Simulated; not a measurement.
Reaction (cleavage of the Zn–Si bond): `PB1C[SiH]1[ZnH]` + `CN[SiH3]` → `C[N]([SiH3])[ZnH]` + `PB1C[SiH2]1`

Computed with an electronic-structure code on PBE0-D4/def2-TZVP structures; ΔE is electronic, products minus reactants. CBS: MP2 limit from def2 TZ/QZ plus the TZ coupled-cluster correction, frozen cores. DFT in def2-TZVPP. B3LYP here is the variant with VWN-RPA as its local correlation; programs differ in this. HSE06 is defined as in plane-wave codes. Scalar relativity is left out up to krypton. Each species was taken in one conformer, which may not be the lowest.

`PB1C[SiH]1[ZnH]`:

Cartesian coordinates in Å:
```
P -2.103 1.567 -0.358
B -0.726 0.354 -0.132
C -0.519 -1.012 0.524
Si 1.037 0.143 0.692
Zn 2.966 -0.723 -0.320
H -3.053 0.855 -1.129
H -1.601 2.413 -1.371
H -1.185 -1.393 1.295
H -0.175 -1.813 -0.131
H 1.142 0.918 1.961
H 4.216 -1.309 -1.030
```

`CN[SiH3]`:

```xyz
10

C     0.919   -0.866    0.598
N    -0.306   -0.096    0.572
Si   -0.813    0.807   -0.795
H     0.851   -1.683    1.322
H     1.085   -1.321   -0.382
H     1.811   -0.272    0.839
H    -0.599    0.227    1.480
H    -0.871   -0.103   -1.971
H     0.080    1.945   -1.178
H    -2.157    1.362   -0.487
```

`C[N]([SiH3])[ZnH]`:

Cartesian coordinates in Å:
```
C 0.188 -1.021 1.038
N 0.005 -0.224 -0.166
Si -0.133 1.473 -0.001
Zn -0.085 -0.949 -1.843
H 1.105 -0.746 1.576
H 0.264 -2.089 0.814
H -0.649 -0.904 1.739
H -1.299 1.888 0.837
H 1.073 2.103 0.618
H -0.310 2.026 -1.376
H -0.159 -1.557 -3.235
```

`PB1C[SiH2]1`:

Cartesian coordinates in Å:
```
P -1.592 1.508 -0.693
B -0.355 0.159 -0.408
C 1.158 -0.030 -0.328
Si 0.166 -1.453 0.516
H -0.908 2.672 -0.265
H -2.469 1.352 0.402
H 1.836 0.747 0.017
H 1.625 -0.648 -1.101
H 0.007 -1.573 1.987
H 0.533 -2.734 -0.127
```

| level | ΔE (kJ/mol) | difference from CCSD(T)/CBS |
| --- | --- | --- |
| BLYP-D4 | 14.9 | 2.4 |
| PBE0-D4 | 25.8 | 13.3 |
| BHLYP-D4 | 17.1 | 4.6 |
| CAM-B3LYP-D4 | 11.7 | -0.8 |
| B2PLYP | 13.5 | 1.0 |
| PBE | 26.7 | 14.2 |
| B3LYP | 20.5 | 8.0 |
| HSE06 | 27.6 | 15.1 |
| BHLYP | 19.5 | 7.0 |
| CAM-B3LYP | 13.4 | 0.9 |
| RPA@PBE/def2-TZVPP | 5.8 | -6.7 |
| CCSD/def2-SVP | 10.9 | -1.6 |
| MP2/def2-TZVPP | 5.6 | -6.9 |
| CCSD(T)/def2-TZVPP | 10.7 | -1.8 |
| HF/CBS(def2) | 16.8 | 4.3 |
| MP2/CBS(def2) | 7.4 | -5.1 |
| CCSD(T)/CBS | 12.5 | 0 |

Largest T1 diagnostic among the species: 0.017.

The D4 term adds −3.6 kJ/mol with B3LYP and −1.7 kJ/mol with PBE0; it sums over pairs of atoms, weighted by their polarisabilities, and B3LYP, whose exchange is more repulsive, gets the larger term. From r2SCAN to r2SCAN0 (25 % exact exchange), in def2-TZVPP and without D4, ΔE moves by +3.4 kJ/mol. Leaving LDA and LC-ωPBE aside and taking each functional with its dispersion term where it has one, the values, not all of them listed here, spread over 14.4 kJ/mol, from CAM-B3LYP-D4 to HSE06-D4. LDA lies −9.2 kJ/mol from PBE without D4.

CCSD(T)/CBS has its own doubt, a few kJ/mol, so smaller differences from it don't rank the levels.

Wall-clock times of runs on species here (10 to 11 atoms): BLYP-D4/def2-TZVPP single point (4 runs), 1.2 to 4.7 s each; LC-wPBE/def2-TZVPP single point (3 runs), 1.9 to 6.5 s each; CAM-B3LYP-D4/def2-TZVPP single point (4 runs), 2.6 to 8.5 s each; BHLYP-D4/def2-TZVPP single point (4 runs), 2.1 to 8 s each; PBE0-D4/def2-TZVP relaxation (4 runs), 25 to 97 s each; PBE0-D4/def2-TZVP vibrational analysis (4 runs), 85 s to 4.9 min each. They ran on 2 to 4 threads of various Arm Neoverse and Intel Xeon processors (where recorded). Some hosts were shared with other jobs. The program was a development build.
